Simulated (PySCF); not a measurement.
Match the calculated data to a structure.

All candidates are C5H15NSi2.

- UV, first state: lowest singlet excitation: 5.54 eV (224 nm, f = 0.010) [TDDFT wB97X-D/def2-SVPD]
- UV, strongest line: among the 10 lowest singlet transitions: S3 at 6.16 eV (201 nm, f = 0.043) [TDDFT wB97X-D/def2-SVPD]
- 1H NMR: chemical shifts (computed TMS as zero) by class: 3.80 (1 H), 3.73 (1 H), 3.63 (1 H), 3.59 (1 H), 2.31 (6 H), 2.09 (1 H), 2.06 (1 H), 1.21 (1 H), 0.97 (1 H), 0.24 (1 H) ppm [GIAO CAM-B3LYP/pcSseg-1]
- XPS: Si2p3/2 105.9, Si2p3/2 106.0, C1s 290.0, C1s 290.3, C1s 290.5, C1s 291.1 (×2), N1s 404.4, Si1s 1845.5, Si1s 1845.7 eV [ΔSCF SCAN, pcX-2 on the ionised atom, pcseg-1 elsewhere, spin-free X2C, 2p3/2 from a spin–orbit splitting computed afterwards within the 2p shell]
- Rotational structure: rotational constants A, B, C: 2.506, 0.890, 0.765 GHz [PBE0-D3(BJ)/def2-SVP]
- 13C NMR: chemical shifts (computed TMS as zero) by class: 61.1 (1 C), 42.3 (2 C), 19.2 (1 C), 7.3 (1 C) ppm [GIAO CAM-B3LYP/pcSseg-1]
- Dipole: 1.38 D [wB97X-D/def2-SVPD]

The electronic properties come from PySCF, for the isolated species, density fitting. Levels stand in brackets. Geometry: PBE0-D3(BJ)/def2-SVP, one conformer, isolated molecule. Each NMR value is the plain mean over a class of atoms that symmetry, rotation or inversion makes alike.

**Question.** Which candidate is it?
A. `CN[Si@@H]1CC[C@@H](C)[SiH2]1`
B. `CN(C)[Si@H]1CCC[SiH2]1`
C. `CCCN1[SiH2]CC[SiH2]1`
D. `CN(C)[C@H]1CC[SiH2][SiH2]1`

**Answer.** D. It is `CN(C)[C@H]1CC[SiH2][SiH2]1`. Numbering: `[CH3:1][N:2]([CH3:3])[C@H:4]1[CH2:5][CH2:6][SiH2:7][SiH2:8]1`. Its formula, C5H15NSi2, gives 1 degree of unsaturation: 1 ring and 0 π bonds in the structure found. 5 carbons fall into 4 classes; from least to most shielded: ring sp3 carbon bound to nitrogen [C4] (61.1 ppm), N-methyl carbon [C1/C3] (42.3 ppm, 2 C, up to 7.8 ppm apart in this geometry), ring CH2 carbon [C5] (19.2 ppm), ring sp3 carbon bound to silicon [C6] (7.3 ppm). Hydrogen classes from least to most shielded: 1 H on an SiH2 silicon, Si8 (3.80 ppm), 1 H on an SiH2 silicon, Si7 (3.73 ppm), 1 H on an SiH2 silicon, Si7 (3.63 ppm), 1 H on an SiH2 silicon, Si8 (3.59 ppm), 6 H on 2 N-methyl carbons, C1/C3 (2.31 ppm, a mean of values up to 0.8 ppm apart in this geometry), 1 H on an sp3 carbon bound to nitrogen, C4 (2.09 ppm), 1 H on a ring CH2 carbon, C5 (2.06 ppm), 1 H on an sp3 carbon bound to silicon, C6 (1.21 ppm), 1 H on a ring CH2 carbon, C5 (0.97 ppm), 1 H on an sp3 carbon bound to silicon, C6 (0.24 ppm). The core levels belong to: Si2p3/2 105.9 eV, SiH2 silicon [Si8]; Si2p3/2 106.0 eV, SiH2 silicon [Si7]; C1s 290.0 eV, sp3 carbon bound to silicon [C6]; C1s 290.3 eV, ring CH2 carbon [C5]; C1s 290.5 eV, sp3 carbon bound to nitrogen [C4]; C1s 291.1 eV, N-methyl carbon [C1/C3]; N1s 404.4 eV, tertiary amine nitrogen [N2]; Si1s 1845.5 eV, SiH2 silicon [Si8]; Si1s 1845.7 eV, SiH2 silicon [Si7]. One atom of each topological class was ionised and stands for its class. The optimised geometry has point group C1 and is an asymmetric top.

The others, at the same levels:
- `CCCN1[SiH2]CC[SiH2]1` fails: its computed core binding energies are Si2p3/2 106.4 (×2), C1s 290.1 (×2), C1s 290.3, C1s 290.6, C1s 291.3, N1s 403.5, Si1s 1846.3 (×2) eV and smallest rotational constant is 0.680 GHz (against 0.765 GHz).
- `CN(C)[Si@H]1CCC[SiH2]1` fails: its computed core binding energies are Si2p3/2 105.8, Si2p3/2 105.9, C1s 289.7, C1s 289.8, C1s 290.5, C1s 291.3 (×2), N1s 404.0, Si1s 1845.5, Si1s 1845.7 eV and rotational constant A is 2.279 GHz (against 2.506 GHz).
- `CN[Si@@H]1CC[C@@H](C)[SiH2]1` fails: its computed core binding energies are Si2p3/2 105.7, Si2p3/2 105.9, C1s 289.7, C1s 289.8, C1s 290.3, C1s 290.3, C1s 291.4, N1s 404.1, Si1s 1845.3, Si1s 1845.7 eV and smallest rotational constant is 0.706 GHz (against 0.765 GHz).

Cost: 10 timed runs behind this (inputs of 23 atoms) took 47 s to 6.7 min of wall time each (median 2.7 min), on one thread of various Arm Neoverse and Intel Xeon processors. Among them: CAM-B3LYP/pcSseg-1 NMR shielding, 47 s; PBE0-D3(BJ)/def2-SVP geometry optimisation (4 runs), 96 s to 5.3 min each; TDDFT wB97X-D/def2-SVPD, 3 min. The times give a sense of scale, and aren't a controlled comparison. The hosts were shared with other jobs.
